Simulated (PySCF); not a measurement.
C26H15F17O3S2: Orbital levels and atomic charges

System: C26H15F17O3S2 (photoacid generator ion pair), SMILES O=S(=O)([O-])C(F)(F)C(F)(F)C(F)(F)C(F)(F)C(F)(F)C(F)(F)C(F)(F)C(F)(F)F.c1ccc([S+](c2ccccc2)c2ccccc2)cc1.

Cartesian coordinates (Å):
```
  1 O     1.3528   -1.1773   -0.6386
  2 S     0.0476   -0.6088   -0.5369
  3 O    -0.0796    0.5942    0.2478
  4 O    -1.0445   -1.5478   -0.3127
  5 C    -0.3712   -0.0144   -2.2925
  6 F    -1.5113    0.7033   -2.1702
  7 F    -0.6788   -1.0664   -3.0790
  8 C     0.6919    0.8600   -2.9589
  9 F     0.9880    1.8991   -2.1585
 10 F     0.2024    1.4090   -4.1009
 11 C     2.0235    0.1045   -3.2676
 12 F     1.8351   -1.2202   -3.3291
 13 F     2.9057    0.3450   -2.2854
 14 C     2.7044    0.4968   -4.6228
 15 F     3.7248   -0.3550   -4.8334
 16 F     1.8458    0.2999   -5.6363
 17 C     3.2599    1.9517   -4.7582
 18 F     3.6461    2.0910   -6.0414
 19 F     2.2869    2.8522   -4.5477
 20 C     4.4488    2.3300   -3.8165
 21 F     3.9535    2.7370   -2.6378
 22 F     5.2376    1.2731   -3.5770
 23 C     5.3568    3.4748   -4.3786
 24 F     6.3088    3.7173   -3.4596
 25 F     5.9844    3.0639   -5.4915
 26 C     4.6386    4.8304   -4.6722
 27 F     3.9510    5.2474   -3.6173
 28 F     5.5466    5.7543   -4.9633
 29 F     3.8090    4.7374   -5.7033
 30 C    -2.8660    1.8396    5.4726
 31 C    -2.0893    0.7010    5.6090
 32 C    -1.7890   -0.0789    4.5038
 33 C    -2.2745    0.2905    3.2591
 34 S    -1.9175   -0.6001    1.7194
 35 C    -3.3170   -1.7507    1.7498
 36 C    -3.7504   -2.2084    0.5146
 37 C    -4.8431   -3.0560    0.4461
 38 C    -5.5026   -3.4345    1.6045
 39 C    -5.0639   -2.9700    2.8340
 40 C    -3.9687   -2.1247    2.9146
 41 C    -0.5530   -1.6210    2.2844
 42 C     0.6479   -0.9753    2.5334
 43 C     1.7545   -1.7259    2.8905
 44 C     1.6553   -3.1035    2.9994
 45 C     0.4479   -3.7336    2.7514
 46 C    -0.6658   -2.9952    2.3862
 47 C    -3.0484    1.4328    3.1171
 48 C    -3.3483    2.2046    4.2259
 49 H    -3.0921    2.4442    6.3376
 50 H    -1.7090    0.4169    6.5784
 51 H    -1.1769   -0.9611    4.6167
 52 H    -3.2022   -1.9177   -0.3663
 53 H    -5.1779   -3.4175   -0.5140
 54 H    -6.3590   -4.0897    1.5504
 55 H    -5.5756   -3.2629    3.7384
 56 H    -3.6338   -1.7659    3.8755
 57 H     0.7157    0.0949    2.4224
 58 H     2.6968   -1.2324    3.0688
 59 H     2.5209   -3.6884    3.2709
 60 H     0.3700   -4.8076    2.8266
 61 H    -1.5989   -3.4899    2.1671
 62 H    -3.4007    1.7105    2.1360
 63 H    -3.9500    3.0933    4.1150
```

Method: wB97X-D/def2-SVP, gas phase, PySCF, fitting set def2-universal-JFIT up to Ne and JKFIT beyond, grid level 1.

**Question.** Give the orbital energies near the gap.

**Answer.** 
```json
{"orbital": "HOMO-4", "eV": "-9.97"}
{"orbital": "HOMO-3", "eV": "-9.59"}
{"orbital": "HOMO-2", "eV": "-9.48"}
{"orbital": "HOMO-1", "eV": "-9.21"}
{"orbital": "HOMO", "eV": "-9.11"}
{"orbital": "LUMO", "eV": "-0.07"}
{"orbital": "LUMO+1", "eV": "0.27"}
{"orbital": "LUMO+2", "eV": "0.45"}
{"orbital": "LUMO+3", "eV": "0.78"}
```

**Question.** Give the partial charges of the non-hydrogen atoms.

**Answer.** 
```tsv
atom	Mulliken	IAO	Hirshfeld
O1	-0.47	-0.91	-0.35
S2	0.93	2.20	0.48
O3	-0.52	-0.94	-0.35
O4	-0.55	-0.96	-0.32
C5	0.29	0.31	0.12
F6	-0.20	-0.28	-0.10
F7	-0.19	-0.27	-0.10
C8	0.35	0.51	0.15
F9	-0.17	-0.26	-0.08
F10	-0.19	-0.28	-0.09
C11	0.32	0.52	0.15
F12	-0.16	-0.25	-0.07
F13	-0.16	-0.26	-0.07
C14	0.35	0.53	0.15
F15	-0.18	-0.26	-0.08
F16	-0.18	-0.26	-0.08
C17	0.30	0.51	0.15
F18	-0.18	-0.27	-0.08
F19	-0.17	-0.26	-0.07
C20	0.33	0.52	0.15
F21	-0.17	-0.26	-0.08
F22	-0.17	-0.26	-0.07
C23	0.29	0.51	0.14
F24	-0.18	-0.26	-0.08
F25	-0.18	-0.26	-0.08
C26	0.53	0.79	0.24
F27	-0.15	-0.26	-0.08
F28	-0.16	-0.26	-0.08
F29	-0.15	-0.26	-0.08
C30	0.01	-0.13	-0.03
C31	-0.01	-0.14	-0.03
C32	0.03	-0.14	-0.04
C33	-0.16	-0.14	-0.01
S34	0.41	0.84	0.40
C35	-0.15	-0.14	-0.01
C36	0.07	-0.12	-0.03
C37	-0.01	-0.14	-0.03
C38	0.01	-0.12	-0.03
C39	-0.01	-0.14	-0.04
C40	0.04	-0.14	-0.04
C41	-0.17	-0.12	-0.01
C42	0.06	-0.13	-0.04
C43	0.00	-0.13	-0.03
C44	0.02	-0.13	-0.03
C45	-0.02	-0.14	-0.03
C46	0.07	-0.13	-0.04
C47	0.06	-0.13	-0.04
C48	-0.01	-0.13	-0.03
```

Timing: the PySCF run behind this (63 atoms in its input) took 5.4 min (wall time) on 8 threads of Arm Neoverse V1, with a peak memory of 5.9 GiB. The host was shared with other jobs.
